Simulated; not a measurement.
The astatine ion At4+, configuration [Hg] 6p0.5 6d0.5 (fractional occupations, a model configuration).

Method: Dirac Kohn-Sham, BP86, spin-unpolarised, spherical densities, finite nucleus; open shells fill j = l - 1/2 first; Fermi nuclear charge, rms radius 5.5391 fm; computed with a radial shooting solver on a logarithmic mesh with Libxc functionals.

Energy parts (eV):
part                       energy
total                  -623637.35
kinetic                 735248.53
electron-nucleus      -1582302.13
Hartree                 234755.09
exchange-correlation    -11338.84

Orbitals (lengths in bohr, moments of r in powers of bohr; <r^-3> diverges for s and p1/2; r(max) is where P^2 peaks; r(90%) holds 90 % of the orbital's charge):
orbital	occ.	eigenvalue (eV)	<r^-3>	<1/r>	r(90%)	r(max)
1s1/2	2	-95726.11	-	107.1	0.0281	0.009301
2s1/2	2	-17374.72	-	26.67	0.100	0.05456
2p1/2	2	-16720.30	-	26.64	0.0872	0.03964
2p3/2	4	-14119.67	26580	20.80	0.0995	0.04770
3s1/2	2	-4271.768	-	9.767	0.244	0.1536
3p1/2	2	-3973.012	-	9.681	0.235	0.1428
3p3/2	4	-3386.802	6371	8.150	0.259	0.1590
3d3/2	4	-2896.700	1123	8.051	0.233	0.1231
3d5/2	6	-2773.429	901.6	7.719	0.239	0.1275
4s1/2	2	-1039.280	-	4.163	0.521	0.3440
4p1/2	2	-907.7622	-	4.055	0.527	0.3409
4p3/2	4	-761.3613	1601	3.526	0.576	0.3732
4d3/2	4	-547.2827	259.0	3.335	0.595	0.3632
4d5/2	6	-519.9789	202.8	3.218	0.610	0.3728
4f5/2	6	-241.1009	46.55	2.906	0.653	0.3254
4f7/2	8	-234.6024	43.96	2.862	0.662	0.3298
5s1/2	2	-229.0807	-	1.771	1.12	0.7369
5p1/2	2	-181.9891	-	1.654	1.19	0.7671
5p3/2	4	-152.0677	323.9	1.461	1.32	0.8414
5d3/2	4	-84.7070	38.77	1.208	1.61	0.9480
5d5/2	6	-80.7045	29.83	1.167	1.66	0.9754
6s1/2	2	-58.7453	-	0.7219	2.56	1.658
6p1/2	0.5	-46.3804	-	0.6371	2.89	1.840
6p3/2	0	-41.6426	51.85	0.5758	3.15	2.024
6d3/2	0.5	-26.3685	5.259	0.4370	4.16	2.643
6d5/2	0	-25.8181	4.183	0.4280	4.24	2.708

The highest occupied level is 6d3/2 at -26.368 eV. The configuration is held as typed, so some empty levels lie below it. Summed over all electrons, <r^2> = 41.79 bohr^2, which gives a Langevin (diamagnetic) susceptibility term of -33.1 x 10^-6 cm^3/mol. The density falls to 0.001 e/bohr^3 at r = 3.70 bohr.

The run behind this took 0.23 s on one thread (processor not recorded).
